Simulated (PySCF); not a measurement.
## Si2GeH9NO

Si2GeH9NO is a small molecule, neutral, singlet. The structure, one conformer, was relaxed in the gas phase by PBE0-D3(BJ)/def2-SVP. No frequency run checks that it is a minimum.

SMILES: [SiH3]N[SiH2][O][GeH3]

```xyz
14

Si    1.095   -1.039    0.309
N     0.132    0.041    1.276
Si   -1.588   -0.016    1.550
O     0.894   -0.754   -1.312
Ge    0.400    0.739   -2.152
H     2.513   -0.802    0.711
H     0.691   -2.451    0.546
H     0.645    0.788    1.737
H    -2.103   -1.190    0.786
H    -2.273    1.224    1.067
H    -1.926   -0.178    2.999
H     1.279    1.909   -1.668
H     0.619    0.462   -3.645
H    -1.083    1.016   -1.844
```
Atoms count from 1 in this order.

Shieldings: GIAO PBE0/pcSseg-1. Shifts are against computed references at the same level: H TMS (σ 31.27 ppm), Si TMS (σ 352.0 ppm). Core levels by delta-SCF with SCAN, pcX-2 on the ionised atom and pcseg-1 elsewhere, spin-free X2C (2p3/2 is the spin-free 2p value less a third of a first-order spin-orbit splitting); from the vacuum level, for chosen atoms.

Task: Give the NMR and core-level values of the distinct atoms.

Result: 
```csv
atoms,bonded to,σ (ppm),δ (ppm),core level (eV)
Si1,1 N + 1 O + 2 H,379.7,-27.7,2p3/2 107.26
N2,2 Si + 1 H,237.2,-,1s 404.26
Si3,1 N + 3 H,403.6,-51.6,2p3/2 107.12
O4,1 Ge + 1 Si,295.7,-,1s 537.16
Ge5,1 O + 3 H,1423.1,-,-
H6,1 Si,26.39,4.88,-
H7,1 Si,26.37,4.90,-
H8,1 N,30.71,0.55,-
H9 H10 H11,1 Si,26.53,4.74,-
H12 H13 H14,1 Ge,26.15,5.12,-
```

Values are those of this one static structure, with the three H of a rotating XH3 group averaged; atoms that internal rotation interchanges would show their mean in an NMR spectrum.

Task: By CAM-B3LYP/def2-SVPD (TDDFT singlets, Tamm-Dancoff triplets, ionisation by delta-SCF), where does absorption start, and what does vertical ionisation take?

Result: The lowest singlet lies at 6.50 eV (f 0.011), the strongest of the first 6 at 7.68 eV (f 0.037), the lowest triplet at 6.17 eV; vertical ionisation takes 9.76 eV.

Shieldings and excitations lack spin-orbit coupling, which matters at and next to atoms heavier than Zn.

The 3 runs behind this took 2.8 min in all, one thread each of Intel Xeon 6975P-C on a shared host, launched as `OMP_NUM_THREADS=1 python cluster_run.py task.json out`.
